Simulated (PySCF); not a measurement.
Input for PySCF:
```python
from pyscf import gto, scf, dft

mol = gto.M(
    atom='''
I    -2.330890    1.311040   -0.034080
C    -0.002200   -0.218800    0.007000
I     1.812100    0.922100   -0.035900
H    -0.005100   -0.801900    0.920300
H    -0.011300   -0.859400   -0.866900
''',
    basis='sto-3g',
    charge=0,
    spin=2,
    verbose=4,
)

mf = dft.UKS(mol)
mf.xc = 'camb3lyp'
mf.kernel()
```

Problem. What does this run give for the nuclear repulsion energy, HOMO energy, <S^2>, Mulliken (on the basis functions themselves) charges in atom order?

Solution. 
```
Quantity                                                                                                    Value
------------------------------------------------------------------  ---------------------------------------------
nuclear repulsion energy                                                                              540.2664 Eh
HOMO energy                                                                                              -4.54 eV
<S^2>                                                                                                       2.003
Mulliken (on the basis functions themselves) charges in atom order  I1 0.12, C2 -0.24, I3 -0.03, H4 0.08, H5 0.08
```

These values belong to triplet diiodomethane with one C–I bond stretched to 1.3 times its length, not to the molecule's singlet ground state. The HOMO is that of the majority spin. The SCF solution isn't shown to be the lowest triplet.

Problem. Roughly what does it cost on one core?

Solution. roughly 16 core-seconds.
